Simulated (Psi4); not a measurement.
C₂H₅O (SMILES C[CH]O), doublet (typed; the unrestricted solution is spin-contaminated), geometry from GFN2-xTB, with bond 5-2 at 1.5 times its length.

Here is a job for Psi4.
```
memory 2 GB

molecule mol {
0 2
C     1.193090   -0.369288   -0.015504
C    -0.009327    0.480457   -0.155508
O    -1.205830   -0.086200    0.224876
H    -1.930074    0.518022    0.038963
H    -0.053814    1.681363   -1.239004
H     2.076997    0.248793    0.134788
H     1.065347   -1.035117    0.834592
H     1.370775   -0.990167   -0.903437
}

set {
  basis 6-31g*
  reference uhf
  stability_analysis follow
  scf_type pk
}

energy('scf')
print_variables()
```

Problem. What does this run give for the number of basis functions, nuclear repulsion energy, dipole moment, total energy, <S^2>?

Solution. 
- number of basis functions: 55
- nuclear repulsion energy: 73.2270 Eh
- dipole moment: 0.79 D
- total energy: -153.3680 Eh
- <S^2>: 0.875

These values belong to the state on which the SCF converged, which isn't shown to be the lowest.
